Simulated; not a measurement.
All-electron atom: Ts in [Rn] 5f14 6d8 7s2 7p5 7d2 (a chosen configuration; the ground configuration is not known). Method: scalar-relativistic Kohn-Sham, r2SCAN, spin-polarised, spherical densities, finite nucleus; open shells are filled with parallel spins first (spin-orbit coupling, left out, can overturn this in heavy ions); meta-GGA in the generalised Kohn-Sham scheme; Fermi nuclear charge, rms radius 6.13 fm (estimated from 0.836 A^(1/3) + 0.57 fm); computed with a radial shooting solver on a logarithmic mesh with Libxc functionals.

Unscreened Slater integrals over Kohn-Sham orbitals (hartree). They are taken over the spin-up orbitals.

F0(7d,7d): 0.17660
F2(7d,7d): 0.089048
F4(7d,7d): 0.057554
F0(7d,7p): 0.22280
F2(7d,7p): 0.084634
G1(7d,7p): 0.072688
G3(7d,7p): 0.045827
F0(7d,7s): 0.23075
G2(7d,7s): 0.016180
F0(7d,6d): 0.23530
F2(7d,6d): 0.039966
F4(7d,6d): 0.015302
G0(7d,6d): 0.0060368
G2(7d,6d): 0.0080922
G4(7d,6d): 0.0069138
F0(7p,7p): 0.36243
F2(7p,7p): 0.19870
F0(7p,7s): 0.41134
G1(7p,7s): 0.20487
F0(7p,6d): 0.43764
F2(7p,6d): 0.15884
G1(7p,6d): 0.060099
G3(7p,6d): 0.052100
F0(7s,7s): 0.50352
F0(7s,6d): 0.56610
G2(7s,6d): 0.18091
F0(6d,6d): 0.68901
F2(6d,6d): 0.37350
F4(6d,6d): 0.25510

Derived for the open shells (J is the average intra-shell exchange parameter used in DFT+U). 6d: Racah B = F2/49 - 5 F4/441 = 0.004730 hartree, C = 35 F4/441 = 0.02025 hartree, C/B = 4.28, F4/F2 = 0.683, J = (F2 + F4)/14 = 0.04490 hartree. 7p: J = F2/5 = 0.03974 hartree. 7d: Racah B = F2/49 - 5 F4/441 = 0.001165 hartree, C = 35 F4/441 = 0.004568 hartree, C/B = 3.92, F4/F2 = 0.646, J = (F2 + F4)/14 = 0.01047 hartree.

Time and hardware: the run behind this needed 0.36 s on one thread (processor not recorded).
